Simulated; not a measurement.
Question: Name a neutral molecule of Br, C, O and H with HOMO–LUMO gap (PBE/def2-TZVPP) between 4.60 and 4.90 eV and HOMO–LUMO gap (ωB97M-V/def2-TZVPP) between 10.90 and 11.20 eV (PBE0-D4/def2-TZVP geometry).

Answer: `C/C(O)=C/Br` (4.70 eV, 11.11 eV); `C=C(O)Br` (4.86 eV, 11.15 eV); `OC/C=C/Br` (4.71 eV, 11.14 eV). Other molecules can fit too; these were computed, each in one conformer that needn't be the lowest.

Wall times of runs on species here: PBE0-D4/def2-TZVP vibrational analysis (3 runs), 89 s to 3.1 min each. They ran on 2 to 4 threads of Arm Neoverse V1 or Arm Neoverse V2 (where recorded). Some shared hosts; development build.
